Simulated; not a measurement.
The astatine ion At2+, configuration [Xe] 4f13 5d10 6p6 (not the ground configuration).

Calculated with a radial shooting solver on a logarithmic mesh with Libxc functionals: Dirac Kohn-Sham, PBE, spin-unpolarised, spherical densities, finite nucleus; open shells fill j = l - 1/2 first; Fermi nuclear charge, rms radius 5.5391 fm.

Energy parts (eV):
total: -623415.88
kinetic: 735047.08
electron-nucleus: -1582067.13
Hartree: 234855.12
exchange-correlation: -11250.95

Orbitals (lengths in bohr, moments of r in powers of bohr; <r^-3> diverges for s and p1/2; r(90%) holds 90 % of the orbital's charge):
| orbital | occ. | eigenvalue (eV) | <r^-3> | r(90%) | <r^4> | <r^2> |
|---|---|---|---|---|---|---|
| 1s1/2 | 2 | -95716.96 | - | 0.0281 | 2.957e-07 | 0.0003254 |
| 2s1/2 | 2 | -17376.54 | - | 0.100 | 0.00004171 | 0.004856 |
| 2p1/2 | 2 | -16720.76 | - | 0.0872 | 0.00002435 | 0.003395 |
| 2p3/2 | 4 | -14121.41 | 26570 | 0.0995 | 0.00004103 | 0.004572 |
| 3s1/2 | 2 | -4277.283 | - | 0.244 | 0.001496 | 0.03142 |
| 3p1/2 | 2 | -3978.258 | - | 0.235 | 0.001286 | 0.02844 |
| 3p3/2 | 4 | -3392.293 | 6369 | 0.259 | 0.001885 | 0.03469 |
| 3d3/2 | 4 | -2902.222 | 1123 | 0.233 | 0.001222 | 0.02633 |
| 3d5/2 | 6 | -2779.034 | 901.1 | 0.239 | 0.001368 | 0.02801 |
| 4s1/2 | 2 | -1041.464 | - | 0.519 | 0.03160 | 0.1483 |
| 4p1/2 | 2 | -909.8496 | - | 0.525 | 0.03286 | 0.1494 |
| 4p3/2 | 4 | -762.3450 | 1615 | 0.574 | 0.04691 | 0.1789 |
| 4d3/2 | 4 | -548.2337 | 262.1 | 0.591 | 0.05194 | 0.1825 |
| 4d5/2 | 6 | -520.5871 | 205.4 | 0.606 | 0.05757 | 0.1923 |
| 4f5/2 | 6 | -242.0029 | 47.62 | 0.641 | 0.07293 | 0.1980 |
| 4f7/2 | 7 | -235.3356 | 45.01 | 0.650 | 0.07685 | 0.2034 |
| 5s1/2 | 2 | -219.5524 | - | 1.10 | 0.6549 | 0.6798 |
| 5p1/2 | 2 | -171.7254 | - | 1.17 | 0.8322 | 0.7581 |
| 5p3/2 | 4 | -140.5315 | 338.9 | 1.29 | 1.216 | 0.9153 |
| 5d3/2 | 4 | -71.2872 | 41.88 | 1.56 | 2.545 | 1.275 |
| 5d5/2 | 6 | -66.9556 | 32.29 | 1.61 | 2.880 | 1.354 |
| 6p1/2 | 2 | -29.4623 | - | 2.97 | 33.64 | 4.766 |
| 6p3/2 | 4 | -25.0323 | 47.25 | 3.29 | 50.70 | 5.857 |

The highest occupied level is 6p3/2 at -25.032 eV. The density falls to 0.001 e/bohr^3 at r = 4.11 bohr. The electron density at the nucleus is 3.503e+06 e/bohr^3. Summed over all electrons, <r^2> = 59.10 bohr^2, which gives a Langevin (diamagnetic) susceptibility term of -46.8 x 10^-6 cm^3/mol.

Timing: the calculation behind this took 0.13 s of wall time on one thread (processor not recorded).
